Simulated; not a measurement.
Pu+, configuration [Xe] 4f14 5d10 5f6 6s1 6p6 7s2 (not the ground configuration). Calculated with a radial shooting solver on a logarithmic mesh with Libxc functionals: Dirac Kohn-Sham, PBEsol, spin-unpolarised, spherical densities, point nucleus; open shells are shared between the two j in proportion to 2j + 1.

Unscreened Slater integrals over Kohn-Sham orbitals (cm^-1). Large and small components are both included.

integral,value
"F0(7s1/2,7s1/2)",55595
"F0(7s1/2,5f7/2)",69466
"G3(7s1/2,5f7/2)",5053.3
"F0(7s1/2,5f5/2)",69678
"G3(7s1/2,5f5/2)",4735.6
"F0(7s1/2,6p3/2)",67244
"G1(7s1/2,6p3/2)",8334.1
"F0(5f7/2,5f7/2)",148280
"F2(5f7/2,5f7/2)",72444
"F4(5f7/2,5f7/2)",46813
"F6(5f7/2,5f7/2)",34184
"F0(5f7/2,5f5/2)",150410
"F2(5f7/2,5f5/2)",73574
"F4(5f7/2,5f5/2)",47578
"G2(5f7/2,5f5/2)",73487
"G4(5f7/2,5f5/2)",47534
"G6(5f7/2,5f5/2)",34726
"F0(5f7/2,6p3/2)",121660
"F2(5f7/2,6p3/2)",54638
"G2(5f7/2,6p3/2)",37733
"G4(5f7/2,6p3/2)",27514
"F0(5f5/2,5f5/2)",152630
"F2(5f5/2,5f5/2)",74804
"F4(5f5/2,5f5/2)",48424
"F0(5f5/2,6p3/2)",122730
"F2(5f5/2,6p3/2)",54369
"G2(5f5/2,6p3/2)",36520
"G4(5f5/2,6p3/2)",26791
"F0(6p3/2,6p3/2)",109370
"F2(6p3/2,6p3/2)",59752

The calculation behind this took 0.18 s of wall time on one thread (processor not recorded).
